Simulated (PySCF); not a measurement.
Computed magnetic data of one metal complex (SC-NEVPT2 in the d shell, PySCF, with spin-orbit coupling):

| T / K | χT / cm³ K mol⁻¹ | μeff / μB |
| --- | --- | --- |
| 2 | 0.362 | 1.70 |
| 5 | 0.362 | 1.70 |
| 10 | 0.362 | 1.70 |
| 20 | 0.363 | 1.70 |
| 30 | 0.363 | 1.70 |
| 50 | 0.364 | 1.71 |
| 75 | 0.365 | 1.71 |
| 100 | 0.365 | 1.71 |
| 150 | 0.367 | 1.71 |
| 200 | 0.368 | 1.72 |
| 250 | 0.370 | 1.72 |
| 300 | 0.372 | 1.72 |

Powder magnetisation at 2 K: 0.16 μB at 0.5 T, 0.31 μB at 1 T, 0.57 μB at 2 T, 0.74 μB at 3 T, 0.91 μB at 5 T, 0.96 μB at 7 T.

Problem. Which of these complexes, all computed at model or optimised geometries, gave the data?
A. [TiF6]3- (d1, octahedral)
B. [Cu(NCH)4]2+ (d9, tetrahedral)
C. [TiF5]2- (d1, square pyramidal)
D. [CrCl4]+ (d1, tetrahedral)

Solution. D. [CrCl4]+ (d1, tetrahedral) has NEVPT2: 2S+1 = 2, 1.72 μB at 300 K, 1.70 μB at 10 K, 0.96 μB at 7 T. The others: [Cu(NCH)4]2+ (d9, tetrahedral) has NEVPT2: 2S+1 = 2, 2.48 μB at 300 K, 1.68 μB at 10 K, 0.95 μB at 7 T; [TiF6]3- (d1, octahedral) has NEVPT2: 2S+1 = 2, 1.89 μB at 300 K, 0.44 μB at 10 K, 0.03 μB at 7 T; [TiF5]2- (d1, square pyramidal) has NEVPT2: 2S+1 = 2, 1.83 μB at 300 K, 0.44 μB at 10 K, 0.04 μB at 7 T.

The d shell alone is too small an active space for [CrCl4]+ (an active orbital has only 0.60 squared overlap with the free ion's shell): its levels, fitted parameters, g values and moments show what this model gives and aren't sound predictions.

On [CrCl4]+: The geometry is a model, and the complex may not exist in this form. The ground state is orbitally degenerate in this regular structure, which would distort (Jahn–Teller), so its moment is that of the undistorted model.

Timing: 4 timed runs behind this (inputs of 5 to 13 atoms) needed 4.3 to 14 s of wall time each, on one thread of various Arm Neoverse and Intel Xeon processors. The hosts were shared, so the times are rough.
